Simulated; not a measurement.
A set of 12 reactions (redistribution), with CCSD(T)/CBS values in kJ/mol:

```tsv
reaction	ΔE
`C[S][Zn][OH]` + `Cl[CH2][SnH3]` → `[OH][Zn][CH2]Cl` + `C[S][SnH3]`	17.4
`N=[C]([AlH2])[SiH3]` + `C=[C]([GeH3])[TeH]` → `C=[C]([AlH2])[GeH3]` + `N=C([SiH3])[TeH]`	-35.0
`F[SiH2][SiH2]S` + `NBOCCF` → `NBOC[SiH2]F` + `FC[SiH2]S`	6.1
`[NH2][Al]([OH])[F]` + `C=N[Si](N)(N)F` → `C=[N][Al]([NH2])[OH]` + `N[Si](N)(F)F`	14.9
`[OH][Al]([SH])[Cl]` + `FC(F)(F)C1=CC(C(F)(F)F)=[O+][B-](Cl)(Cl)O1` → `[OH][Al-]1([Cl])[O]C(C(F)(F)F)=CC(C(F)(F)F)=[O+]1` + `SB(Cl)Cl`	-79.8
`O[B](Cl)[GaH2]` + `CC(C)[SiH3]` → `Cl[BH][GaH2]` + `CC([SiH3])CO`	228.6
`[SiH3][SiH2]C[TeH]` + `C[SiH]1[CH2][AlH]1` → `[SiH3][SiH2][SiH]1[CH2][AlH]1` + `CC[TeH]`	22.7
`[NH2][Ta]([F])(=[S])[Cl]` + `[Cl][Al]1[CH2][O]1` → `[NH2][Ta](=[S])([Cl])[Cl]` + `[F][Al]1[CH2][O]1`	-13.6
`[NH2][AlH][CH2][GeH3]` + `[SiH3]C#C[SiH2]Cl` → `[SiH3]C#[C][GeH3]` + `[NH2][AlH][CH2][SiH2]Cl`	-8.4
`C=C[SiH2][SiH3]` + `N#C[SiH2]Cl` → `N#C[SiH3]` + `C=C[SiH2][SiH2]Cl`	-4.8
`C=[CH][SnH2][CH3]` + `O[SiH2]O[Si](O)(O)O` → `[CH3][SnH2][SiH2]O` + `C=CO[Si](O)(O)O`	174.3
`F[SiH](F)S` + `Cl[Si](Cl)(Cl)[GeH3]` → `F[SiH](S)[GeH3]` + `F[Si](Cl)(Cl)Cl`	16.1
```

Computed with an electronic-structure code on PBE0-D4/def2-TZVP structures; ΔE is electronic, products minus reactants. CCSD(T)/CBS is the MP2 limit (def2-TZVPP, def2-QZVPP) plus CCSD(T) − MP2 in def2-TZVPP, frozen cores. This one scheme is used for every species. Functionals use def2-TZVPP. B3LYP here is the variant with VWN-RPA as its local correlation; programs differ in this. def2 core potentials past Kr. For Ga, Ge, Sn, Ta, Te outer-core shells are correlated without core-valence functions, which leaves a few kJ/mol of doubt a bond. Scalar relativity is left out up to krypton. Each species was taken in one conformer, which may not be the lowest.

(1) Give the mean, mean absolute and largest difference (level minus CCSD(T)/CBS, kJ/mol) for: PBE-D4, PBE0-D4, B3LYP-D4, ωB97X-V, B2PLYP, PBE, r2SCAN, B3LYP, HF/def2-TZVPP, MP2/def2-TZVPP, CCSD(T)/def2-TZVPP, MP2/def2-QZVPP, HF/CBS(def2), CCSD/CBS(def2). (Estimate.)

The largest T1 diagnostic in the set is 0.020, for `[NH2][Ta]([F])(=[S])[Cl]` (customary mark 0.02).

CCSD(T)/CBS is a level of theory with its own doubt, and the functionals carry their triple-zeta basis error, so these figures describe this set and don't rank the functionals.

## Answers

(1) Computed: 
```json
{"level": "PBE-D4", "mean": "-3.1", "mean absolute": "8.0", "largest": "-39.5"}
{"level": "PBE0-D4", "mean": "-2.3", "mean absolute": "6.5", "largest": "-28.7"}
{"level": "B3LYP-D4", "mean": "-2.5", "mean absolute": "4.7", "largest": "-17.5"}
{"level": "ωB97X-V", "mean": "-0.8", "mean absolute": "4.2", "largest": "15.6"}
{"level": "B2PLYP", "mean": "-1.5", "mean absolute": "3.0", "largest": "-7.3"}
{"level": "PBE", "mean": "-3.3", "mean absolute": "8.7", "largest": "-40.9"}
{"level": "r2SCAN", "mean": "-2.4", "mean absolute": "6.5", "largest": "-19.5"}
{"level": "B3LYP", "mean": "-2.8", "mean absolute": "6.1", "largest": "-20.0"}
{"level": "HF/def2-TZVPP", "mean": "-0.8", "mean absolute": "5.6", "largest": "-17.2"}
{"level": "MP2/def2-TZVPP", "mean": "0.5", "mean absolute": "4.0", "largest": "-12.4"}
{"level": "CCSD(T)/def2-TZVPP", "mean": "-0.1", "mean absolute": "1.2", "largest": "-2.4"}
{"level": "MP2/def2-QZVPP", "mean": "0.5", "mean absolute": "4.2", "largest": "-13.8"}
{"level": "HF/CBS(def2)", "mean": "-0.9", "mean absolute": "5.8", "largest": "-19.5"}
{"level": "CCSD/CBS(def2)", "mean": "0.0", "mean absolute": "1.0", "largest": "-2.7"}
```

Wall-clock times of runs on species here (5 to 18 atoms): PBE-D4/def2-TZVPP single point (48 runs), 0.7 to 11 s each on 2 to 11 threads, plus one NVIDIA H100 GPU for 5 of the runs; B3LYP-D4/def2-TZVPP single point (48 runs), 0.95 to 19 s each on 2 to 11 threads, plus one NVIDIA H100 GPU for 5 of the runs; wB97X-V/def2-TZVPP single point (48 runs), 2.1 to 24 s each on 2 to 11 threads, plus one NVIDIA H100 GPU for 5 of the runs; PBE0-D4/def2-TZVP relaxation (48 runs), 4.7 s to 4.5 min each on 2 to 11 threads, plus one NVIDIA H100 GPU for 5 of the runs; CCSD(T)/def2-QZVPP single point (2 runs), 22 to 58 s each on 2 to 4 threads, plus one NVIDIA H100 GPU for one of the runs; PBE0-D4/def2-TZVP vibrational analysis (29 runs), 17 s to 6.4 min each on 2 to 4 threads. They ran on various AMD EPYC, Arm Neoverse and Intel Xeon processors (where recorded). Some hosts and some GPUs were shared, so the times are rough. The program was a development build.
